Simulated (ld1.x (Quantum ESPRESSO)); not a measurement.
**PBE PAW dataset for Ta (Z = 73), fully relativistic all-electron reference.**

ld1.x (Quantum ESPRESSO) 7.5 input, shortened:

```
&input
   title='Ta', zed=73., rel=2, dft='PBE', iswitch=3,
   config='[Xe] 4f14 5d3 6s2 6p0', rel_dist='average'
 /
 &inputp
   pseudotype=3, lpaw=.true., tm=.true., lloc=-2, rcloc=1.65,
   nlcc=.true., new_core_ps=.true., rcore=1.80,
   which_augfun='BESSEL', rmatch_augfun=1.45
 /
6
6S  1  0   2.00   0.00  1.85  2.40  0.0
6S  1  0   0.00   2.25  1.85  2.40  0.0
5P  2  1   6.00   0.00  2.25  2.40  0.0
6P  3  1   0.00   0.00  2.25  2.40  0.0
5D  3  2   3.00   0.00  1.55  1.90  0.0
5D  3  2   0.00   0.10  1.55  1.90  0.0
 &test
   configts(1)='5p6 5d3 6s2 6p0'
 /
```

Open shells are filled in proportion to 2j + 1 (rel_dist='average').

(1) Does this generation succeed?

## Answers

(1) No. ld1.x (Quantum ESPRESSO) 7.5 stopped with "run_pseudo: Errors in PS-KS equation": the pseudo-atom solver did not find the valence states with the expected number of nodes, which is the usual sign of a ghost state. Before that it printed "Warning: n=1, l=0 expected 0 nodes, found 1".

Cost: the run behind this lasted 1.4 s of wall time on one thread (processor not recorded).
